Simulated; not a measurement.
Compare A (`BO[CH2][AlH2]`) with its isomer B (`[BH2][AlH][O]C`).

Program: an electronic-structure code. Geometries: PBE0-D4/def2-TZVP. ΔE: electronic, gas phase. CCSD(T)/CBS is the MP2 limit (def2-TZVPP, def2-QZVPP) plus CCSD(T) − MP2 in def2-TZVPP, frozen cores. Functionals use def2-TZVPP. Each species was taken in one conformer, which may not be the lowest.

A:

```xyz
10

B     1.381   -0.991    1.004
O     0.956    0.175    0.508
C     0.163    0.269   -0.678
Al   -1.669    0.927   -0.323
H     1.111   -2.023    0.443
H     2.025   -0.951    2.012
H     0.132   -0.705   -1.190
H     0.678    0.950   -1.366
H    -2.208    1.038    1.163
H    -2.569    1.310   -1.574
```

B:

```xyz
10

B     1.2988   -1.6460    0.2853
Al   -0.7185   -0.9953    0.4867
O    -1.1607    0.5792    0.0477
C    -0.4735    1.6778   -0.4684
H     2.1073   -1.5447    1.1665
H     1.7194   -2.1678   -0.7103
H    -1.9092   -1.8877    1.0367
H    -0.9064    1.9790   -1.4284
H    -0.5517    2.5298    0.2155
H     0.5946    1.4758   -0.6312
```

Q: Which is lower in electronic energy at CCSD(T)/CBS, and by how much? (An estimate is asked.)

A: The calculation gave: A, by 22.7 kJ/mol.

Q: Give E(B) − E(A) in kJ/mol with PBE-D4, CCSD(T)/def2-TZVPP, ωB97M-V, B2PLYP, MP2/def2-TZVPP, HF/def2-TZVPP, CCSD/def2-TZVPP. (Estimate.)

A: Computed: PBE-D4 31.2, CCSD(T)/def2-TZVPP 22.6, ωB97M-V 30.9, B2PLYP 25.5, MP2/def2-TZVPP 25.9, HF/def2-TZVPP 11.6, CCSD/def2-TZVPP 19.2. None reverses the order clearly.

Q: Does the order hold for the free energy at 298.15 K (harmonic terms from PBE0-D4)? (Estimate.)

A: Computed: Yes: G(B) − G(A) = +25.7 kJ/mol, for one conformer each. Modes under 60 cm⁻¹, often nearly free rotors, make the harmonic entropy too high.

Largest T1 diagnostic: 0.014.

From BLYP to BHLYP (50 % exact exchange), in def2-TZVPP and without D4, E(B) − E(A) moves by −7.7 kJ/mol. At CCSD(T), def2-SVP lies +13.7 kJ/mol from the extrapolated value and def2-TZVPP −0.0 kJ/mol.

Wall-clock times of runs on species here (10 atoms): CCSD(T)/def2-SVP single point (2 runs), 3.2 to 3.5 s each; PBE-D4/def2-TZVPP single point (2 runs), 3 to 4.4 s each; B97M-V/def2-TZVPP single point (2 runs), 9 to 12 s each; MP2/def2-QZVPP single point (2 runs), 23 to 24 s each; PBE0-D4/def2-TZVP relaxation (2 runs), 34 to 45 s each; PBE0-D4/def2-TZVP vibrational analysis (2 runs), 2.2 to 2.4 min each. They ran on 2 threads of Arm Neoverse V1 or Intel Xeon Platinum 8259CL. The hosts were shared with other jobs. The program was a development build.
